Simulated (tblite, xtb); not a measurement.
HF2 (SMILES F.[F-]), charge -1, singlet, geometry from GFN2-xTB. Base run: GFN1-xTB in xtb 6.7.1.

xtb was given this input:
```
$ xtb mol.xyz --gfn 1 --chrg -1 --json

# file mol.xyz
3

F     -0.00000000    -0.00000000    -1.14069843
H      0.00000000     0.00000000     0.00000000
F      0.00000000     0.00000000     1.14069843
```

Programs used: tblite, xtb; a row that names a program was run with it.

Each row names what was changed in the base input (with any setting that the change needs).

```csv
change,ΔE vs base (kcal/mol),HOMO-LUMO gap (eV),SCF cycles
base,0.000,10.19,6
etemp = 10000,-0.398,10.21,6
program = tblite; method = gfn1; option = --spin-polarized,0.000,-,-
gbsa = thf,-63.4,10.23,6
"program = tblite; method = gfn1; option = (--efield, 0,0,0.1)",-0.007,-,-
acc = 0.1,0.000,10.19,6
file = coord,0.000,10.19,6
etemp = 3000,0.000,10.19,6
"program = tblite; method = gfn1; option = (--guess, eeq)",0.000,-,-
etemp = 5000,0.000,10.19,6
```

ALPB and GBSA are two models with their own fitted parameters for each solvent, which aren't always the measured dielectric constant.
